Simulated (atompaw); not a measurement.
tellurium (Te): PAW (atompaw) pseudisation with LDA (PW92), scalar-relativistic reference atom.

atompaw 4.2.0.5 input, output lines left out:

```
Te 52
LDA-PW scalarrelativistic loggrid 1500 logderivrange -3 5 201
5 5 4 0 0 0
5 1 4
0 0 0
c
c
c
c
v
c
c
c
v
c
c
2
2.45 1.85 1.70 1.76
y
2.25
n
y
0.05
n
y
0.05
n
custom polynom2 7 10 vanderbiltortho sinc
3 0 troulliermartins
2.45
2.45
2.45
2.45
2.45
```

All-electron outer shells of the reference configuration (LDA (PW92), scalar-relativistic, ld1.x):

```csv
shell,level (eV),outermost node (bohr),outermost maximum (bohr)
4p,-114.20,0.38,0.74
4d,-41.70,0.36,0.81
5s,-15.36,0.91,1.77
5p,-6.11,1.00,2.17
```

Calculated quality:

```json
{"Cutoffs needed": "12 Ry and 40 Ry (the cutoffs (Ry, on a coarse ladder) from which the occupation-weighted sum of valence levels, in a spherical-Bessel basis at the reference potential, stays within 10 and 1 mRy of its value at 400 Ry)", "Ghost test": "ghost states, extra bound levels that the all-electron valence spectrum of the same l lacks: s at -113.9 eV, p at -33.0 eV, d at -12.5 eV; a true bound ghost makes a file unfit for plane-wave use (spherical-Bessel basis up to 400 Ry, 20 bohr box)", "Lowest eigenvalue of the overlap operator": "0.81 (s channel)", "Overlap eigenvalues printed by atompaw (projector basis)": "0.601, 0.915, 11.4, 24.8, 4.42e+03", "Share of each valence orbital outside the PAW sphere": "5s 26 %, 5p 52 %"}
```

Generation and tests took about 4.9 s on one core of a shared server CPU.
